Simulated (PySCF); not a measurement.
The aim was a calculation of H4BeGeSe (SMILES [GeH3][Be][SeH]), singlet, geometry from GFN2-xTB (such geometries of metal compounds can be far from the true shape) with CASSCF(6,4)/STO-3G in PySCF.

The PySCF input:
```python
from pyscf import gto, scf, mcscf
import numpy

mol = gto.M(
    atom='''
Be    0.112097    0.032368   -0.039846
Se    0.777668    1.126781   -1.571729
H     2.195642    1.201299   -1.603845
Ge   -0.806871   -1.099773    1.531570
H    -0.872892   -2.588215    1.383855
H    -0.165272   -1.028319    2.882863
H    -2.226721   -0.832059    1.925047
''',
    basis='sto-3g',
    charge=0,
    spin=0,
    verbose=4,
)

mf = scf.RHF(mol)
mf.kernel()
mc = mcscf.CASSCF(mf, 4, 7)
mc.fix_spin_(ss=0.0)
mc.kernel()
occ = numpy.linalg.eigvalsh(mc.fcisolver.make_rdm1(mc.ci, mc.ncas, mc.nelecas))[::-1]
ss = mc.fcisolver.spin_square(mc.ci, mc.ncas, mc.nelecas)[0]
print('natural occupations', occ.round(4), ' <S^2>', round(ss, 4))
```

Output, abridged:

```
******** <class 'pyscf.scf.hf.RHF'> ********
method = RHF
initial guess = minao
damping factor = 0
level_shift factor = 0
DIIS = <class 'pyscf.scf.diis.CDIIS'>
diis_start_cycle = 1
diis_space = 8
diis_damp = 0
SCF conv_tol = 1e-09
SCF conv_tol_grad = None
SCF max_cycles = 50
direct_scf = True
direct_scf_tol = 1e-13
Set gradient conv threshold to 3.16228e-05
Initial guess from minao.
init E= -4436.1562405127
  HOMO = -0.585977515535852  LUMO = -0.145125417179709  gap/eV = 11.99620
cycle= 1 E= -4442.02678930566  delta_E= -5.87  |g|= 0.526  |ddm|= 3.02
  HOMO = -0.231190120938576  LUMO = 0.156523912378721  gap/eV = 10.55024
cycle= 2 E= -4442.14607483904  delta_E= -0.119  |g|= 0.0636  |ddm|=  1.1
  HOMO = -0.289333988599926  LUMO = 0.182426201419772  gap/eV = 12.83725
cycle= 3 E= -4442.14862784926  delta_E= -0.00255  |g|= 0.0172  |ddm|= 0.162
  HOMO = -0.289697950849076  LUMO = 0.173375124269622  gap/eV = 12.60086
cycle= 4 E= -4442.14884780962  delta_E= -0.00022  |g|= 0.00356  |ddm|= 0.0512
  HOMO = -0.29005175997593  LUMO = 0.175439529507588  gap/eV = 12.66666
cycle= 5 E= -4442.14885934072  delta_E= -1.15e-05  |g|= 0.000704  |ddm|= 0.0119
  HOMO = -0.289924670566464  LUMO = 0.175494777826061  gap/eV = 12.66471
cycle= 6 E= -4442.14886000037  delta_E= -6.6e-07  |g|= 0.000187  |ddm|= 0.00271
  HOMO = -0.289971309196825  LUMO = 0.175510318953862  gap/eV = 12.66640
cycle= 7 E= -4442.14886004903  delta_E= -4.87e-08  |g|= 3.02e-05  |ddm|= 0.000891
  HOMO = -0.289965803595605  LUMO = 0.175515513403902  gap/eV = 12.66639
cycle= 8 E= -4442.1488600501  delta_E= -1.07e-09  |g|= 5.19e-06  |ddm|= 0.000137
  HOMO = -0.289965195161722  LUMO = 0.175515759652028  gap/eV = 12.66638
cycle= 9 E= -4442.14886005015  delta_E= -4.09e-11  |g|= 9.17e-07  |ddm|= 2.2e-05
  HOMO = -0.289965152055639  LUMO = 0.175515835195417  gap/eV = 12.66638
Extra cycle  E= -4442.14886005012  delta_E= 2.73e-11  |g|= 4.13e-07  |ddm|= 2.33e-06
converged SCF energy = -4442.14886005012
Traceback (most recent call last):
  File "input.py", line 24, in <module>
  File "site-packages/pyscf/mcscf/mc1step.py", line 870, in kernel
  File "site-packages/pyscf/mcscf/casci.py", line 875, in check_sanity
  File "site-packages/pyscf/mcscf/casci.py", line 825, in ncore
AssertionError
```

Find the mistake and give the fix.

The active electrons leave an odd number for the core. The run stops with an error: `AssertionError`. Mend: 6 active electrons.
```diff
 mf.kernel()
-mc = mcscf.CASSCF(mf, 4, 7)
+mc = mcscf.CASSCF(mf, 4, 6)
 mc.fix_spin_(ss=0.0)
```
The mended run converges to -4442.15519 Eh.
